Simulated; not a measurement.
# Ligand exchange: SiH(SH)3 + GeH(SH)3 → Si(SH)4 + GeH2(SH)2

Gas-phase species: SiH(SH)3, singlet; GeH(SH)3, singlet; Si(SH)4, singlet; GeH2(SH)2, singlet. The partners trade H for SH: Si–H and Ge–SH bonds give way to Si–SH and Ge–H.

Shapes, held fixed at every level: PBE0-D4/def2-TZVP. Flexible molecules stand in one conformer, not always the lowest. Programs: an electronic-structure code. Electronic energies: no zero-point or thermal term.

(1) Estimate ΔE of this reaction.

Answers

(1) The highest level, CCSD(T)/def2-TZVPP, gives ΔE = -14.2 kJ/mol; the levels span -18.8 to -8.5. The column of differences is taken from that level and isn't an error. No measured value is set beside it here. Relativity is left out for Ge. Outer-core shells of Ge are correlated, in sets that cover them unevenly. Core time is wall time times threads, on shared x86 and Arm servers, and rough.

```json
{"level": "HF/def2-TZVPP", "kind": "Hartree–Fock", "ΔE (kJ/mol)": "-8.5", "less CCSD(T)/def2-TZVPP": "+5.7", "core time (sum over the molecules)": "–"}
{"level": "PBE-D4/def2-TZVPP", "kind": "GGA", "ΔE (kJ/mol)": "-18.8", "less CCSD(T)/def2-TZVPP": "-4.6", "core time (sum over the molecules)": "42 s"}
{"level": "r2SCAN-D4/def2-TZVPP", "kind": "meta-GGA", "ΔE (kJ/mol)": "-18.2", "less CCSD(T)/def2-TZVPP": "-4.0", "core time (sum over the molecules)": "79 s"}
{"level": "wB97M-V/def2-TZVPP", "kind": "range-separated hybrid", "ΔE (kJ/mol)": "-17.9", "less CCSD(T)/def2-TZVPP": "-3.7", "core time (sum over the molecules)": "3 min"}
{"level": "wB97X-V/def2-TZVPP", "kind": "range-separated hybrid", "ΔE (kJ/mol)": "-16.8", "less CCSD(T)/def2-TZVPP": "-2.6", "core time (sum over the molecules)": "2.2 min"}
{"level": "B2PLYP/def2-TZVPP", "kind": "double hybrid", "ΔE (kJ/mol)": "-13.8", "less CCSD(T)/def2-TZVPP": "+0.4", "core time (sum over the molecules)": "89 s"}
{"level": "CCSD(T)/def2-TZVPP", "kind": "coupled cluster or CI", "ΔE (kJ/mol)": "-14.2", "less CCSD(T)/def2-TZVPP": "0.0", "core time (sum over the molecules)": "–"}
```

Time and hardware: 27 timed runs behind this (inputs of 7 to 9 atoms) took 1.3 s to 4.6 min of wall time each (median 11 s), on 2 to 4 threads of AMD EPYC 7R13 or Arm Neoverse V2 (where recorded), plus one NVIDIA H100 GPU for one of the runs. For example: PBE-D4/def2-TZVPP single point (4 runs), 1.3 to 6.5 s each on 2 to 4 threads; PBE0-D4/def2-TZVP vibrational analysis (3 runs), 44 s to 4.6 min each on 2 to 4 threads. Each time covers all that its run computed. Some hosts and some GPUs were shared, so the times are rough. The program was a development build.
